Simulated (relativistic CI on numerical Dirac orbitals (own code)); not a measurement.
**Line list: Electric-dipole lines, Bh⁸⁴⁺**

Method of calculation: Dirac-Coulomb-Breit CI, orbitals from a KLI potential per configuration, a model potential for QED, unscaled Slater integrals (own radial code, finite nucleus).

Configuration list (outside the closed core [Ne]): 3s²3p⁶3d⁵, 3s²3p⁵3d⁶, 3s²3p⁴3d⁷, 3s3p⁶3d⁶, 3p⁶3d⁷, 3s3p⁵3d⁷, 3s²3p⁶3d⁴4s, 3s²3p⁶3d⁴4p, 3s²3p⁴3d⁶4s, 3s²3p⁵3d⁵4s, 3s²3p⁶3d⁴4f, 3s²3p⁶3d³4s², 3s²3p⁶3d⁴5s, 3p⁶3d⁶4s, 3p⁶3d⁵4s². Levels of other configurations are missing.

| λ vac (nm) | Lower | Upper | A (s⁻¹) | E lower (eV) | E upper (eV) |
| --- | --- | --- | --- | --- | --- |
| 1.2316 | 3s²3p⁶3d⁵ ²G7/2 [8] | 3s²3p⁵3d⁶ ²F°5/2 [87] | 5.41e+12 | 423.52 | 1430.17 |
| 1.2342 | 3s²3p⁶3d⁵ ⁶S5/2 [2] | 3s²3p⁵3d⁶ ⁴D°3/2 [76] | 6.21e+12 | 382.25 | 1386.84 |
| 1.2346 | 3s²3p⁶3d⁵ ⁶S5/2 [11] | 3s²3p⁵3d⁶ ⁶P°3/2 [118] | 6.67e+12 | 779.19 | 1783.39 |
| 1.2353 | 3s²3p⁶3d⁵ ²H11/2 [3] | 3s²3p⁵3d⁶ ²G°9/2 [81] | 6.68e+12 | 396.89 | 1400.60 |
| 1.2366 | 3s²3p⁶3d⁵ ⁴G7/2 [4] | 3s²3p⁵3d⁶ ²D°5/2 [82] | 8.00e+12 | 398.02 | 1400.64 |
| 1.2388 | 3s²3p⁶3d⁵ ²G9/2 [6] | 3s²3p⁵3d⁶ ²F°7/2 [83] | 9.28e+12 | 409.03 | 1409.88 |
| 1.2391 | 3s²3p⁶3d⁵ ⁴G11/2 [12] | 3s²3p⁵3d⁶ ²H°9/2 [121] | 6.80e+12 | 790.18 | 1790.79 |
| 1.2401 | 3s²3p⁶3d⁵ ⁴D7/2 [13] | 3s²3p⁵3d⁶ ⁴F°5/2 [122] | 6.30e+12 | 792.88 | 1792.70 |
| 1.2420 | 3s²3p⁶3d⁵ ²D5/2 [7] | 3s²3p⁵3d⁶ ²D°3/2 [85] | 7.25e+12 | 417.24 | 1415.52 |
| 1.2432 | 3s²3p⁶3d⁵ ²I13/2 [15] | 3s²3p⁵3d⁶ ²H°11/2 [123] | 9.23e+12 | 795.50 | 1792.77 |
| 1.2447 | 3s²3p⁶3d⁵ ⁴G9/2 [14] | 3s²3p⁵3d⁶ ²F°7/2 [120] | 6.55e+12 | 794.60 | 1790.71 |
| 1.2447 | 3s²3p⁶3d⁵ ²D5/2 [1] | 3s²3p⁵3d⁶ ²P°3/2 [36] | 8.61e+12 | 0.00 | 996.11 |
| 1.2468 | 3s²3p⁶3d⁵ ²D5/2 [1] | 3s²3p⁵3d⁶ ²D°5/2 [35] | 1.02e+13 | 0.00 | 994.41 |
| 1.2484 | 3s²3p⁵3d⁶ ⁴F°9/2 [30] | 3s²3p⁴3d⁷ ⁴F9/2 [148] | 4.58e+12 | 920.74 | 1913.92 |
| 1.2504 | 3s²3p⁶3d⁵ ²G9/2 [6] | 3s²3p⁵3d⁶ ²G°9/2 [81] | 2.69e+12 | 409.03 | 1400.60 |
| 1.2509 | 3s²3p⁶3d⁵ ²G9/2 [25] | 3s²3p⁵3d⁶ ²F°7/2 [136] | 7.81e+12 | 849.08 | 1840.25 |
| 1.2532 | 3s²3p⁶3d⁵ ²G7/2 [8] | 3s²3p⁵3d⁶ ²F°5/2 [84] | 2.66e+12 | 423.52 | 1412.87 |
| 1.2594 | 3s²3p⁶3d⁵ ⁶S5/2 [2] | 3s²3p⁵3d⁶ ²F°5/2 [67] | 3.24e+12 | 382.25 | 1366.72 |
| 1.2598 | 3s²3p⁶3d⁵ ²H11/2 [38] | 3s²3p⁵3d⁶ ²G°9/2 [165] | 8.25e+12 | 1207.68 | 2191.85 |
| 1.2610 | 3s²3p⁶3d⁵ ⁴G7/2 [4] | 3s²3p⁵3d⁶ ²F°7/2 [75] | 2.22e+12 | 398.02 | 1381.25 |
| 1.2615 | 3s²3p⁶3d⁵ ²H11/2 [3] | 3s²3p⁵3d⁶ ²G°9/2 [73] | 2.50e+12 | 396.89 | 1379.75 |
| 1.2632 | 3s²3p⁵3d⁶ ²D°5/2 [35] | 3s²3p⁴3d⁷ ²D5/2 [155] | 1.55e+13 | 994.41 | 1975.94 |
| 1.2636 | 3s²3p⁶3d⁵ ²H11/2 [3] | 3s²3p⁵3d⁶ ²H°11/2 [72] | 7.75e+12 | 396.89 | 1378.05 |
| 1.2664 | 3s²3p⁶3d⁵ ²G9/2 [41] | 3s²3p⁵3d⁶ ²F°7/2 [167] | 7.37e+12 | 1220.58 | 2199.64 |
| 1.2664 | 3s²3p⁵3d⁶ ⁴G°11/2 [28] | 3s²3p⁴3d⁷ ⁴G11/2 [143] | 6.06e+12 | 903.88 | 1882.90 |
| 1.2756 | 3s²3p⁶3d⁵ ²D3/2 [10] | 3s²3p⁵3d⁶ ²F°5/2 [87] | 4.02e+12 | 458.23 | 1430.17 |
| 1.2772 | 3s²3p⁶3d⁵ ²G9/2 [6] | 3s²3p⁵3d⁶ ²G°9/2 [73] | 4.30e+12 | 409.03 | 1379.75 |
| 1.2788 | 3s²3p⁶3d⁵ ⁴G7/2 [4] | 3s²3p⁵3d⁶ ²F°7/2 [68] | 2.77e+12 | 398.02 | 1367.56 |
| 1.2803 | 3s²3p⁶3d⁵ ²G7/2 [8] | 3s²3p⁵3d⁶ ²G°9/2 [78] | 1.72e+12 | 423.52 | 1391.91 |
| 1.2812 | 3s²3p⁶3d⁵ ²D3/2 [10] | 3s²3p⁵3d⁶ ²D°3/2 [86] | 4.42e+12 | 458.23 | 1425.91 |
| 1.2843 | 3s²3p⁶3d⁵ ²G7/2 [8] | 3s²3p⁵3d⁶ ²G°7/2 [77] | 4.44e+12 | 423.52 | 1388.90 |
| 1.2861 | 3s²3p⁶3d⁵ ²D5/2 [7] | 3s²3p⁵3d⁶ ²F°7/2 [75] | 2.05e+12 | 417.24 | 1381.25 |
| 1.2872 | 3s²3p⁶3d⁵ ⁶S5/2 [2] | 3s²3p⁵3d⁶ ⁴D°5/2 [61] | 2.40e+12 | 382.25 | 1345.43 |
| 1.2891 | 3s²3p⁶3d⁵ ²H9/2 [19] | 3s²3p⁵3d⁶ ⁴F°9/2 [113] | 3.99e+12 | 815.41 | 1777.20 |
| 1.2899 | 3s²3p⁶3d⁵ ²D5/2 [1] | 3s²3p⁵3d⁶ ⁴D°7/2 [33] | 2.94e+12 | 0.00 | 961.19 |
| 1.2920 | 3s²3p⁶3d⁵ ²G9/2 [25] | 3s²3p⁵3d⁶ ²G°9/2 [129] | 4.44e+12 | 849.08 | 1808.72 |
| 1.2982 | 3s²3p⁶3d⁵ ⁴G9/2 [14] | 3s²3p⁵3d⁶ ²G°9/2 [109] | 2.62e+12 | 794.60 | 1749.62 |
| 1.2986 | 3s²3p⁶3d⁵ ⁴G11/2 [12] | 3s²3p⁵3d⁶ ⁴G°11/2 [106] | 4.09e+12 | 790.18 | 1744.92 |
| 1.2996 | 3s²3p⁶3d⁵ ⁴D7/2 [13] | 3s²3p⁵3d⁶ ⁴D°7/2 [107] | 2.96e+12 | 792.88 | 1746.93 |
| 1.3001 | 3s²3p⁶3d⁵ ²I13/2 [15] | 3s²3p⁵3d⁶ ²I°13/2 [108] | 4.46e+12 | 795.50 | 1749.13 |
| 1.3009 | 3s²3p⁵3d⁶ ⁴D°7/2 [31] | 3s²3p⁴3d⁷ ⁴F9/2 [142] | 3.63e+12 | 927.79 | 1880.86 |
| 1.3321 | 3s²3p⁶3d⁵ ⁶S5/2 [2] | 3s²3p⁵3d⁶ ⁴F°7/2 [52] | 1.02e+12 | 382.25 | 1312.96 |
| 1.3371 | 3s²3p⁶3d⁵ ²H11/2 [3] | 3s²3p⁵3d⁶ ²I°13/2 [55] | 1.21e+12 | 396.89 | 1324.18 |
| 1.3500 | 3s²3p⁶3d⁵ ²G9/2 [6] | 3s²3p⁵3d⁶ ⁴G°11/2 [56] | 1.33e+12 | 409.03 | 1327.41 |
| 1.3522 | 3s²3p⁶3d⁵ ⁴G7/2 [4] | 3s²3p⁵3d⁶ ⁶D°9/2 [53] | 1.18e+12 | 398.02 | 1314.95 |

Terms are leading LS components. Brackets give the number of a level in order of energy, since labels repeat. The list gives strong lines, with weight on those to low levels, without lines whose two gauges differ by over a factor of 2.5, among the lowest 200 of 2819 levels, so that lines to higher ones, which can be the strongest, are missing. Levels whose partners in the same complex of configurations lie outside the list can be far off, and so can their lines. Rates are taken at the computed energies, electric ones in the length gauge.

At this charge energies of transitions that change n are usually good to better than 1 %, and those within a shell (Δn = 0) to a few per cent.

LS names give the leading component of a level, which can be under half, so a name can repeat, a term be missing and a line seem to break the LS rules.

Time and hardware: the run behind this took 1.5 s of wall time on one thread (processor not recorded).
